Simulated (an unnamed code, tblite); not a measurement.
Forces on InCl2(OiPr) (C₃H₇Cl₂InO) at its PBE0-D4/def2-SVP geometry. Charge 0, multiplicity 1.

In the def2 sets In takes a core potential; there is no spin–orbit coupling. The xTB rows come from tblite.

GFN1-xTB (tblite), largest force 0.72 eV/Å:

```xyz
14
positions Å, forces eV/Å
In   -2.515   -0.376    0.190   -0.384   -0.011    0.140
Cl   -3.250    1.811   -0.171    0.068   -0.163   -0.007
Cl   -4.041   -1.968    0.914    0.180    0.126   -0.079
O    -0.643   -0.923   -0.152    0.106    0.168   -0.002
C     0.387    0.015   -0.408   -0.389    0.027   -0.358
C     1.641   -0.789   -0.701    0.623   -0.335    0.039
C     0.570    0.967    0.763    0.225    0.382    0.567
H     0.141    0.615   -1.308    0.064   -0.021    0.021
H     1.920   -1.390    0.178   -0.099    0.186   -0.254
H     2.483   -0.128   -0.958   -0.297   -0.164    0.087
H     1.464   -1.475   -1.541   -0.022    0.234    0.238
H    -0.342    1.566    0.929    0.235   -0.332   -0.082
H     0.792    0.400    1.682   -0.111    0.183   -0.283
H     1.393    1.675    0.584   -0.198   -0.280   -0.025
```

GFN2-xTB (tblite), largest force 0.76 eV/Å:

```
In -0.392 0.070 0.142
Cl 0.073 -0.167 -0.020
Cl 0.203 0.138 -0.095
O 0.352 0.101 -0.105
C -0.536 0.185 -0.198
C 0.629 -0.423 -0.025
C 0.327 0.366 0.523
H 0.008 -0.118 0.112
H -0.134 0.226 -0.311
H -0.378 -0.188 0.106
H 0.021 0.245 0.293
H 0.151 -0.266 -0.087
H -0.106 0.153 -0.311
H -0.220 -0.321 -0.023
```

PBE-D4/def2-TZVP (unnamed code), largest force 0.65 eV/Å:

```
In -0.157 0.048 0.057
Cl -0.009 0.018 -0.017
Cl 0.031 0.014 -0.020
O -0.283 -0.577 0.065
C 0.194 0.558 -0.210
C 0.158 -0.202 -0.029
C 0.052 0.131 0.172
H -0.004 -0.006 -0.001
H 0.014 0.018 -0.017
H -0.042 -0.002 0.013
H 0.028 0.020 0.012
H 0.032 -0.018 -0.001
H -0.002 0.015 -0.022
H -0.011 -0.017 -0.002
```

Wall time with 14 atoms in the input: PBE-D4/def2-TZVP single point in the unnamed code, 8.5 s on one NVIDIA H100 GPU, with 2 threads of AMD EPYC 7R13. Time covers all that its run computed. The hosts and some GPUs were shared, and the unnamed code was a development build.
